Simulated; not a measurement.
Fe(3-CNacac)3 (C₁₈H₁₈FeN₃O₆): single points at one geometry.

```yaml
crystal:
  periodic: [false, false, false]
  atoms:
    - {symbol: Fe, position_ang: [-0.126687, 0.127584, 0.003014]}
    - {symbol: O, position_ang: [-0.197381, 0.279871, 1.888575]}
    - {symbol: C, position_ang: [0.778561, 0.067387, 2.676088]}
    - {symbol: C, position_ang: [0.464481, 0.079602, 4.148859]}
    - {symbol: C, position_ang: [2.130547, -0.147948, 2.242288]}
    - {symbol: C, position_ang: [3.126512, -0.378234, 3.237437]}
    - {symbol: N, position_ang: [3.946518, -0.573700, 4.058223]}
    - {symbol: C, position_ang: [2.552090, -0.042081, 0.879967]}
    - {symbol: C, position_ang: [4.016449, -0.136328, 0.540300]}
    - {symbol: O, position_ang: [1.761279, 0.151573, -0.104214]}
    - {symbol: H, position_ang: [0.755906, -0.885009, 4.612340]}
    - {symbol: H, position_ang: [1.047090, 0.866914, 4.669341]}
    - {symbol: H, position_ang: [-0.616201, 0.253214, 4.294824]}
    - {symbol: H, position_ang: [4.445168, -1.083973, 0.924533]}
    - {symbol: H, position_ang: [4.146438, -0.080566, -0.554746]}
    - {symbol: H, position_ang: [4.583079, 0.684394, 1.025810]}
    - {symbol: O, position_ang: [-2.031502, -0.006004, 0.015850]}
    - {symbol: C, position_ang: [-2.866186, 0.949445, -0.076808]}
    - {symbol: C, position_ang: [-4.321823, 0.560954, -0.052286]}
    - {symbol: C, position_ang: [-2.507699, 2.330190, -0.196515]}
    - {symbol: C, position_ang: [-3.552580, 3.296149, -0.291362]}
    - {symbol: N, position_ang: [-4.414690, 4.093326, -0.369836]}
    - {symbol: C, position_ang: [-1.151360, 2.790296, -0.216736]}
    - {symbol: C, position_ang: [-0.871259, 4.266080, -0.334343]}
    - {symbol: O, position_ang: [-0.133726, 2.032280, -0.139224]}
    - {symbol: H, position_ang: [-4.828518, 1.023715, 0.819114]}
    - {symbol: H, position_ang: [-4.842194, 0.939674, -0.954984]}
    - {symbol: H, position_ang: [-4.412369, -0.537923, 0.004903]}
    - {symbol: H, position_ang: [-1.371852, 4.824772, 0.482030]}
    - {symbol: H, position_ang: [0.218284, 4.441472, -0.301274]}
    - {symbol: H, position_ang: [-1.285344, 4.661173, -1.284420]}
    - {symbol: O, position_ang: [-0.022774, -1.744992, 0.244810]}
    - {symbol: C, position_ang: [0.281389, -2.584265, -0.668452]}
    - {symbol: C, position_ang: [0.448657, -4.012841, -0.221366]}
    - {symbol: C, position_ang: [0.443186, -2.248356, -2.049341]}
    - {symbol: C, position_ang: [0.797546, -3.290975, -2.956508]}
    - {symbol: N, position_ang: [1.095014, -4.149030, -3.704536]}
    - {symbol: C, position_ang: [0.173491, -0.945762, -2.589945]}
    - {symbol: C, position_ang: [0.238966, -0.732196, -4.079299]}
    - {symbol: O, position_ang: [-0.148814, 0.065610, -1.888495]}
    - {symbol: H, position_ang: [-0.315614, -4.661112, -0.697252]}
    - {symbol: H, position_ang: [1.435670, -4.408070, -0.535864]}
    - {symbol: H, position_ang: [0.351006, -4.070260, 0.877005]}
    - {symbol: H, position_ang: [-0.476991, -1.397178, -4.604100]}
    - {symbol: H, position_ang: [0.011129, 0.323010, -4.311571]}
    - {symbol: H, position_ang: [1.247128, -0.991892, -4.461844]}
basis:
  gaussian: {orbitals: def2-SVP, fitting: {mean_field: def2-universal-jkfit}, initial_orbitals: start.molden}
magnetization: {spin_polarized: true, initial_magnetization: 1}
hamiltonian: {xc: {text: "exchange = 0.95*pbe_x + 0.05*exact_x\ncorrelation = pbe_c"}}
scf: {omitted_lower_state_checks: [starts]}
output: {orbitals: {seedname: orbitals}}
```

The file start.molden holds the orbitals of an earlier run on this structure, at another level or in another basis.

```sh
$ dft run in.yaml --threads 2 --pin off --events-out ev --progress --plain --max-ram 22528MiB --backend cuda --devices 0, --max-vram 18GiB
```

It prints (some lines left out):

```
Functional definition: unnamed
2631 factors; integrals over basis functions are off by at most 2.3e-1 eV
mean field evaluation 1: about -70022.4908 eV, gradient 1.4e1 eV
mean field evaluation 2: about -70023.6557 eV, gradient 1.0e0 eV
mean field evaluation 4: about -70023.6846 eV, gradient 2.5e-1 eV
mean field evaluation 8: about -70023.6851 eV, gradient 1.0e-4 eV
mean field evaluation 16: about -70023.6851 eV, gradient 3.3e-6 eV
mean field -70023.68511965 eV, -2573.3229643887 hartree, gradient 3.3e-6 eV, S^2 0.774409; 0 other end points of the search recorded, 0 dependent functions left out
reference -70023.68520041 eV, -2573.3229673565 hartree; 111, 110 occupied and 388, 389 virtual orbitals, 2631 factors
Total energy: -70023.68520041 eV, -2573.3229673565 hartree
Checks for a lower state left out: starts
```

Hardware: 2 threads of AMD EPYC 7R13 on a shared host and a share (18 GiB) of an NVIDIA H100 80GB HBM3. Wall time 11 s.

As the first input, with `hamiltonian: {xc: {text: "exchange = 0.90*pbe_x + 0.10*exact_x\ncorrelation = pbe_c"}}` (abridged; 14 s):

```
Functional definition: unnamed
mean field -70023.65141072 eV, -2573.3217256082 hartree, gradient 7.1e-6 eV, S^2 0.780198
Total energy: -70023.65148777 eV, -2573.3217284397 hartree
Checks for a lower state left out: starts
```

Geometry: PBE-D4/def2-SVP.

Single mean-field runs in def2-SVP are fitted with def2-universal-jkfit.
